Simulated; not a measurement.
`C[SiH](F)B[SiH3]` + H₂S → `C[SiH](F)BS` + SiH₄ at 400 K and 1 bar (cleavage of the B–Si bond).

Gas-phase electronic energies from the program, PBE0-D4/def2-TZVP geometries. CCSD(T)/CBS is the MP2 limit (def2-TZVPP, def2-QZVPP) plus CCSD(T) − MP2 in def2-TZVPP, frozen cores. This one scheme is used for every species. One conformer a species, not always the lowest.

```json
{"species": "`C[SiH](F)B[SiH3]`", "CCSD(T)/CBS energy (Eh)": "-745.64129", "H − E (kJ/mol)": "264.4", "S (J/(mol·K))": "442.2"}
{"species": "H₂S", "CCSD(T)/CBS energy (Eh)": "-398.97279", "H − E (kJ/mol)": "53.4", "S (J/(mol·K))": "215.9"}
{"species": "`C[SiH](F)BS`", "CCSD(T)/CBS energy (Eh)": "-853.19639", "H − E (kJ/mol)": "223.5", "S (J/(mol·K))": "409.9"}
{"species": "SiH₄", "CCSD(T)/CBS energy (Eh)": "-291.46306", "H − E (kJ/mol)": "96.9", "S (J/(mol·K))": "218.6"}
```

H − E and S are ideal-gas, rigid-rotor, harmonic terms from PBE0-D4/def2-TZVP, for one conformer and one mirror image of each species. 1 Eh = 2625.50 kJ/mol, R = 8.31446 J/(mol·K).

By hand: ΔE, ΔH, ΔS and ΔG.

ΔE = (-853.19639) + (-291.46306) − (-745.64129) − (-398.97279) = -0.04537 Eh = -119.1 kJ/mol. Δ(H − E) = 223.5 + 96.9 − 264.4 − 53.4 = 2.6, so ΔH = -116.5 kJ/mol. ΔS = 409.9 + 218.6 − 442.2 − 215.9 = -29.6 J/(mol·K). ΔG = -116.5 − 400 × (-29.6)/1000 = -104.7 kJ/mol.

By hand: the equilibrium constant, and the temperature at which ΔG would vanish if ΔH and ΔS stayed fixed.

log₁₀ K = −ΔG/(RT ln 10) = 13.7. ΔG = 0 at ΔH/ΔS = 3936 K, far beyond where these terms or the molecules hold.

ΔH outweighs TΔS. A doubt of 5 kJ/mol in ΔE shifts log₁₀ K by 0.7 here. Other conformers and mirror images would add mixing entropy, several J/(mol·K) or more a flexible species. Modes under 60 cm⁻¹, often nearly free rotors, make the harmonic entropy too high. These are equilibria of isolated gas molecules and say nothing of rates. Largest T1 diagnostic: 0.014 (customary marks: 0.02 for closed shells, 0.045 for open ones).

Wall times of runs on species here (3 to 13 atoms): PBE0-D4/def2-TZVPP single point (4 runs), 0.25 to 2.5 s each on 2 to 4 threads; CCSD(T)/def2-QZVPP single point (2 runs), 8 to 12 s each on 2 threads; PBE0-D4/def2-TZVP relaxation (4 runs), 0.6 to 43 s each on 2 to 4 threads; MP2/def2-QZVPP single point (2 runs), 14 to 19 s each on 4 threads; CCSD(T)/def2-TZVPP single point (4 runs), 0.3 to 75 s each on 2 to 4 threads; PBE0-D4/def2-TZVP vibrational analysis (4 runs), 2.9 s to 2.2 min each on 2 to 4 threads. The processor was Intel Xeon 6975P-C (where recorded). Some hosts were shared, and the program was a development build.
